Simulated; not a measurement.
Values are calculated unless marked as measured or tabulated.
Pu+, 93 electrons, occupied as [Rn] 5f4 6d1 7s2 (not the ground configuration).

Level of theory: Dirac Kohn-Sham, PBE, spin-unpolarised, spherical densities, finite nucleus; open shells fill j = l - 1/2 first; Fermi nuclear charge, rms radius 5.7436 fm (a radial shooting solver on a logarithmic mesh with Libxc functionals).

Energy parts (Ry):
| part | energy |
|---|---|
| total | -59340.2946 |
| kinetic | 73426.0787 |
| electron-nucleus | -153745.8538 |
| Hartree | 21974.3527 |
| exchange-correlation | -994.8722 |

Orbitals (lengths in bohr, moments of r in powers of bohr; r(90%) holds 90 % of the orbital's charge):
| orbital | occ. | eigenvalue (Ry) | r(90%) | <1/r> | small-component weight |
|---|---|---|---|---|---|
| 1s1/2 | 2 | -8958.982 | 0.0246 | 127.3 | 1.34e-01 |
| 2s1/2 | 2 | -1687.925 | 0.0867 | 32.35 | 3.17e-02 |
| 2p1/2 | 2 | -1630.728 | 0.0749 | 32.34 | 3.19e-02 |
| 2p3/2 | 4 | -1317.562 | 0.0889 | 23.36 | 2.67e-02 |
| 3s1/2 | 2 | -429.8836 | 0.211 | 11.75 | 1.09e-02 |
| 3p1/2 | 2 | -403.4178 | 0.202 | 11.66 | 1.09e-02 |
| 3p3/2 | 4 | -330.8564 | 0.229 | 9.287 | 9.36e-03 |
| 3d3/2 | 4 | -288.5563 | 0.204 | 9.191 | 9.26e-03 |
| 3d5/2 | 6 | -274.0081 | 0.211 | 8.722 | 8.88e-03 |
| 4s1/2 | 2 | -111.7119 | 0.443 | 5.039 | 3.99e-03 |
| 4p1/2 | 2 | -99.62175 | 0.445 | 4.933 | 3.90e-03 |
| 4p3/2 | 4 | -80.49671 | 0.497 | 4.116 | 3.31e-03 |
| 4d3/2 | 4 | -61.15473 | 0.503 | 3.939 | 3.10e-03 |
| 4d5/2 | 6 | -57.66013 | 0.518 | 3.774 | 2.96e-03 |
| 4f5/2 | 6 | -32.21909 | 0.523 | 3.515 | 2.62e-03 |
| 4f7/2 | 8 | -31.29123 | 0.530 | 3.453 | 2.56e-03 |
| 5s1/2 | 2 | -25.85154 | 0.903 | 2.252 | 1.31e-03 |
| 5p1/2 | 2 | -21.06359 | 0.944 | 2.142 | 1.22e-03 |
| 5p3/2 | 4 | -16.40996 | 1.06 | 1.838 | 1.01e-03 |
| 5d3/2 | 4 | -9.35331 | 1.20 | 1.619 | 8.16e-04 |
| 5d5/2 | 6 | -8.65589 | 1.24 | 1.557 | 7.71e-04 |
| 6s1/2 | 2 | -4.56816 | 1.97 | 0.9614 | 3.30e-04 |
| 6p1/2 | 2 | -3.13562 | 2.21 | 0.8577 | 2.68e-04 |
| 6p3/2 | 4 | -2.33471 | 2.55 | 0.7302 | 2.04e-04 |
| 5f5/2 | 4 | -1.21580 | 1.99 | 1.056 | 3.82e-04 |
| 5f7/2 | 0 | -1.12828 | 2.05 | 1.030 | 3.66e-04 |
| 7s1/2 | 2 | -0.79003 | 4.99 | 0.3622 | 5.29e-05 |
| 6d3/2 | 1 | -0.75414 | 3.92 | 0.4945 | 9.35e-05 |
| 6d5/2 | 0 | -0.69551 | 4.12 | 0.4695 | 8.44e-05 |

The highest occupied level is 6d3/2 at -10.261 eV. The configuration is held as typed, so some empty levels lie below it. The electron density at the nucleus is 7.358e+06 e/bohr^3. The density falls to 0.001 e/bohr^3 at r = 4.90 bohr.

Run time: the run behind this took 0.19 s of wall time on one thread (processor not recorded).
